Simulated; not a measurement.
The numbers below are computed, except where a source is named.
All-electron atom: the fermium ion Fm1.25+ in [Hg] 5f12 6p(up 3, down 2.75) 7s1 (fractional occupations, a model configuration).

Code: a radial shooting solver on a logarithmic mesh with Libxc functionals. Model: scalar-relativistic Kohn-Sham, PBEsol, spin-polarised, spherical densities, point nucleus; open shells are filled with parallel spins first (spin-orbit coupling, left out, can overturn this in heavy ions).

Energy parts (eV):
part                       energy
total                  -944917.17
kinetic                1161211.16
electron-nucleus      -2437795.19
Hartree                 346435.65
exchange-correlation    -14768.78

Orbitals (lengths in bohr, moments of r in powers of bohr; <r^-3> diverges for s and p1/2; r(max) is where P^2 peaks; r(90%) holds 90 % of the orbital's charge):
orbital  occ.  eigenvalue (eV)    r(max)  <r^-3>   <1/r>  r(90%)
1s up       1        -142958.8  0.006889       -   145.0  0.0224
1s down     1        -142958.8  0.006889       -   145.0  0.0224
2s up       1        -27630.20   0.04215       -   34.16  0.0788
2s down     1        -27630.18   0.04215       -   34.16  0.0788
2p up       3        -22150.45   0.03708   68410   26.91  0.0789
2p down     3        -22150.43   0.03708   68410   26.91  0.0789
3s up       1        -7162.106    0.1202       -   12.45   0.191
3s down     1        -7161.821    0.1202       -   12.45   0.191
3p up       3        -5671.919    0.1253   17160   10.45   0.204
3p down     3        -5671.615    0.1253   17160   10.45   0.204
3d up       5        -4555.548    0.1029    1750   9.592   0.193
3d down     5        -4555.302    0.1029    1750   9.592   0.193
4s up       1        -1915.807    0.2666       -   5.454   0.399
4s down     1        -1915.605    0.2666       -   5.453   0.399
4p up       3        -1431.549    0.2896    4714   4.665   0.439
4p down     3        -1431.370    0.2896    4714   4.665   0.439
4d up       5        -1006.363    0.2920   445.3   4.207   0.464
4d down     5        -1006.163    0.2920   445.3   4.207   0.464
4f up       7        -576.2453    0.2496   102.7   3.869   0.467
4f down     7        -575.9543    0.2496   102.7   3.869   0.467
5s up       1        -447.4009    0.5422       -   2.524   0.797
5s down     1        -446.5466    0.5420       -   2.526   0.797
5p up       3        -292.2554    0.6084    1219   2.136   0.914
5p down     3        -291.1902    0.6081    1221   2.138   0.913
5d up       5        -146.7846    0.6784   96.49   1.793    1.08
5d down     5        -145.5560    0.6779   96.74   1.795    1.08
5f up       7         -15.3520    0.8257   11.41   1.215    1.79
5f down     5         -14.0766    0.8249   11.39   1.213    1.80
6s up       1         -70.5670     1.137       -   1.065    1.78
6s down     1         -69.3490     1.138       -   1.063    1.78
6p up       3         -35.1258     1.393   179.0  0.8096    2.32
6p down  2.75         -34.0748     1.396   177.7  0.8080    2.32
7s up       1         -11.9113     2.935       -  0.3739    4.80
7s down     0         -10.7752     2.942       -  0.3732    4.82

The highest occupied level is 7s up at -11.911 eV. The density falls to 0.001 e/bohr^3 at r = 4.27 bohr. Summed over all electrons, <r^2> = 64.39 bohr^2, which gives a Langevin (diamagnetic) susceptibility term of -51 x 10^-6 cm^3/mol.

Cost: the run behind this needed 0.39 s (wall time) on one thread (processor not recorded).
